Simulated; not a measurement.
**Abstraction of F: C4H5F + CHFI → C4H5 + CHF2I**

Gas-phase species: C4H5F `CC#CCF`, singlet; CHFI `F[CH]I`, doublet; C4H5 (but-2-yn-1-yl radical) `[CH2]C#CC`, doublet; CHF2I (difluoroiodomethane) `FC(F)I`, singlet. A radical takes F: the energy is the difference in strength between two C–F bonds in different surroundings.

Shapes, held fixed at every level: PBE0-D4/def2-TZVP. Programs: an electronic-structure code. Electronic energies: no zero-point or thermal term.

```csv
level,kind,ΔE (kJ/mol),core time (sum over the molecules)
HF/def2-TZVPP,Hartree–Fock,-74.5,–
PBE-D4/def2-TZVPP,GGA,-81.1,23 s
r2SCAN-D4/def2-TZVPP,meta-GGA,-88.0,41 s
BHLYP-D4/def2-TZVPP,global hybrid,-75.5,31 s
PBE0-D4/def2-TZVPP,global hybrid,-78.6,34 s
r2SCAN0-D4/def2-TZVPP,global hybrid,-84.1,50 s
wB97M-V/def2-TZVPP,range-separated hybrid,-75.7,62 s
B2PLYP/def2-TZVPP,double hybrid,-70.2,36 s
```

B2PLYP/def2-TZVPP gives ΔE = -70.2 kJ/mol; the levels span -88.0 to -70.2. The median of the levels is -77.1. No measured value is set beside it here. Spin contamination: C4H5 (⟨S²⟩ up to 0.94). Open shells run unrestricted. For atoms past krypton def2 sets carry core potentials with scalar relativity. Outer-core shells of I are correlated, in sets that cover them unevenly. B2PLYP/def2-TZVPP lies outside the range of the other correlated levels here, so it shouldn't be taken on trust. Core time is wall time times threads, on shared x86 and Arm servers, and rough.

Timing: 35 timed runs behind this (inputs of 4 to 10 atoms) needed 1.4 s to 4.5 min of wall time each (median 4.4 s), on 2 threads of AMD EPYC 7R13 (where recorded), plus one NVIDIA H100 GPU for 2 of the runs. Some hosts and some GPUs were shared, and the program was a development build.
